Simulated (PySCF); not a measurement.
Spectra and structures to be paired. Computed with TDDFT CAM-B3LYP/def2-SVPD, vertical, gas phase, core orbitals frozen in the response (PySCF). Geometries: GFN2-xTB; one conformer of each isolated species. Triplets are in the Tamm–Dancoff approximation. Ions are computed without counter-ions or solvent.

A. `COC(=O)C(F)=C(F)F`
B. `C=C(C#N)C#N`
C. `C#CCc1cccc[o+]1`
D. `C[Si@](O)([SiH3])[SiH2]N`
E. `CC#C/C=C\OC(C)=O`

Lowest singlet levels (six at most, fewer where fewer were computed) with oscillator strengths:

1. 228 nm (f 0.000); 198 nm (f 0.366); 178 nm (f 0.008); 168 nm (f 0.096); 162 nm (f 0.003); 151 nm (f 0.000); T1 3.81 eV
2. 294 nm (f 0.025); 285 nm (f 0.001); 243 nm (f 0.196); 210 nm (f 0.044); 207 nm (f 0.001); 196 nm (f 0.003); T1 3.37 eV
3. 233 nm (f 0.519); 231 nm (f 0.001); 215 nm (f 0.001); 203 nm (f 0.001); 193 nm (f 0.001); 186 nm (f 0.052); T1 3.34 eV
4. 232 nm (f 0.036); 208 nm (f 0.055); 196 nm (f 0.018); 194 nm (f 0.049); 178 nm (f 0.020); 174 nm (f 0.089); T1 4.79 eV
5. 208 nm (f 0.299); 198 nm (f 0.000); 190 nm (f 0.001); 179 nm (f 0.001); 177 nm (f 0.060); 166 nm (f 0.000); T1 3.37 eV

Question: Which spectrum belongs to which structure?

Answer: 1 = A, 2 = C, 3 = E, 4 = D, 5 = B.
- A: S1 at 5.43 eV, HOMO-1→LUMO (94%); Löwdin shares by element: HOMO carbon 55% or more, fluorine 25% or more (atoms not listed hold the other 21%); LUMO carbon 58% or more, oxygen 17% or more (atoms not listed hold the other 26%); HOMO -9.51 and LUMO -0.43 eV; point group Cs, 2 of its 6 listed states under f = 0.0005.
- B: S1 at 5.97 eV, HOMO→LUMO (94%); Löwdin shares by element: HOMO carbon 46% or more, nitrogen 30% (atoms not listed hold the other 23%); LUMO carbon 57% or more, nitrogen 18% (atoms not listed hold the other 24%); HOMO -10.37 and LUMO -1.88 eV; point group C2v, 2 of its 6 listed states under f = 0.0005.
- C: S1 at 4.22 eV, HOMO→LUMO (97%); Löwdin shares by element: HOMO carbon 89% or more; LUMO carbon 57% or more, oxygen 16% (atoms not listed hold the other 26%); HOMO -13.16 and LUMO -6.56 eV.
- D: S1 at 5.34 eV, HOMO→LUMO (94%); Löwdin shares by element: HOMO silicon 35% or more, nitrogen 28%, hydrogen 10% or more (atoms not listed hold the other 26%); LUMO silicon 55%, oxygen 8% (atoms not listed hold the other 37%); HOMO -8.51 and LUMO 0.04 eV.
- E: S1 at 5.32 eV, HOMO→LUMO (91%); Löwdin shares by element: HOMO carbon 78% or more (atoms not listed hold the other 22%); LUMO carbon 62% or more (atoms not listed hold the other 38%); HOMO -7.84 and LUMO 0.12 eV.
A and D have S1 within 0.09 eV of each other; their strongest listed levels stand at 6.27 eV (f 0.366) and 7.11 eV (f 0.089).
A and E have S1 within 0.11 eV of each other; their strongest listed levels stand at 6.27 eV (f 0.366) and 5.32 eV (f 0.519).
D and E have S1 within 0.02 eV of each other; their strongest listed levels stand at 7.11 eV (f 0.089) and 5.32 eV (f 0.519).

Timing: 5 timed runs behind this (TDDFT CAM-B3LYP/def2-SVPD; inputs of 8 to 17 atoms) took 11 to 66 s of wall time each (median 63 s), on one thread of Arm Neoverse V2 (where recorded). Some hosts were shared with other jobs, which can slow a run.
